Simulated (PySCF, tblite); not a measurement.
Isomers of [C5H11NP]+ (charge +1), one GFN2-xTB conformer each. Single-point energies are computed at PBE0/pcSseg-1 (PySCF, gas phase, no added dispersion term), electronic only.

```json
{"SMILES": "CN(C)[P+]1(C)C=C1", "GFN2-xTB relative energy (kJ/mol)": "138.3"}
{"SMILES": "C[PH+](C)CCC#N", "GFN2-xTB relative energy (kJ/mol)": "0.0"}
{"SMILES": "CC(C)[PH2+]CC#N", "GFN2-xTB relative energy (kJ/mol)": "54.9"}
{"SMILES": "CCC[PH2+]CC#N", "GFN2-xTB relative energy (kJ/mol)": "55.5"}
```

Conformers: `[CH3:1][N:2]([CH3:3])[P+:4]1([CH3:5])[CH:6]=[CH:7]1` (charge +1) with C1–N2–P4–C5 164°; `[CH3:1][PH+:2]([CH3:3])[CH2:4][CH2:5][C:6]#[N:7]` (charge +1) with C1–P2–C4–C5 -173°, P2–C4–C5–C6 -41°; `[CH3:1][CH:2]([CH3:3])[PH2+:4][CH2:5][C:6]#[N:7]` (charge +1) with C1–C2–P4–C5 56°, C2–P4–C5–C6 51°; `[CH3:1][CH2:2][CH2:3][PH2+:4][CH2:5][C:6]#[N:7]` (charge +1) with C1–C2–C3–P4 -54°, C2–C3–P4–C5 -160°, C3–P4–C5–C6 59°.

What does PBE0/pcSseg-1 give for the same structures?

```json
{"SMILES": "C[PH+](C)CCC#N", "PBE0/pcSseg-1 E (Eh)": "-592.52370", "PBE0/pcSseg-1 (kJ/mol)": "0.0", "GFN2-xTB (kJ/mol)": "0.0", "point group": "C1"}
{"SMILES": "CC(C)[PH2+]CC#N", "PBE0/pcSseg-1 E (Eh)": "-592.49101", "PBE0/pcSseg-1 (kJ/mol)": "85.8", "GFN2-xTB (kJ/mol)": "54.9", "point group": "C1"}
{"SMILES": "CCC[PH2+]CC#N", "PBE0/pcSseg-1 E (Eh)": "-592.48755", "PBE0/pcSseg-1 (kJ/mol)": "94.9", "GFN2-xTB (kJ/mol)": "55.5", "point group": "C1"}
{"SMILES": "CN(C)[P+]1(C)C=C1", "PBE0/pcSseg-1 E (Eh)": "-592.46190", "PBE0/pcSseg-1 (kJ/mol)": "162.3", "GFN2-xTB (kJ/mol)": "138.3", "point group": "C1"}
```

Both levels put the same isomer lowest; measured from each level's own lowest isomer, the values differ by up to 39.4 kJ/mol (CCC[PH2+]CC#N: 55.5 against 94.9). As drawn, the highest has a three-membered ring, which the lowest lacks. Neighbours under 21 kJ/mol apart (CC(C)[PH2+]CC#N and CCC[PH2+]CC#N) can change places with a better method, another conformer or zero-point energy.

Which frontier levels and rotational constants go with these structures?

```json
{"SMILES": "C[PH+](C)CCC#N", "HOMO (eV, PBE0/pcSseg-1)": "-13.63", "LUMO (eV)": "-4.19", "A, B, C (MHz)": "3489, 1424, 1269"}
{"SMILES": "CC(C)[PH2+]CC#N", "HOMO (eV, PBE0/pcSseg-1)": "-14.07", "LUMO (eV)": "-4.99", "A, B, C (MHz)": "3339, 1318, 1182"}
{"SMILES": "CCC[PH2+]CC#N", "HOMO (eV, PBE0/pcSseg-1)": "-14.09", "LUMO (eV)": "-5.11", "A, B, C (MHz)": "4572, 1084, 943.7"}
{"SMILES": "CN(C)[P+]1(C)C=C1", "HOMO (eV, PBE0/pcSseg-1)": "-11.66", "LUMO (eV)": "-5.58", "A, B, C (MHz)": "3060, 2017, 1398"}
```

What happens when harmonic zero-point energies from GFN2-xTB frequencies are added?

```tsv
SMILES	ZPE (kJ/mol)	electronic (kJ/mol)	with ZPE (kJ/mol)
C[PH+](C)CCC#N	382.7	0.0	0.0
CC(C)[PH2+]CC#N	382.5	85.8	85.7
CCC[PH2+]CC#N	383.9	94.9	96.2
CN(C)[P+]1(C)C=C1	386.4	162.3	166.0
```

The zero-point energies span 3.9 kJ/mol. The order is unchanged.

Wall-clock times with 18 atoms in the input, where recorded: PBE0/pcSseg-1 NMR shielding in PySCF (4 runs), 29 to 79 s each. They ran on one thread of Intel Xeon Platinum 8259CL (where recorded). The times give a sense of scale. Some hosts were shared with other jobs.
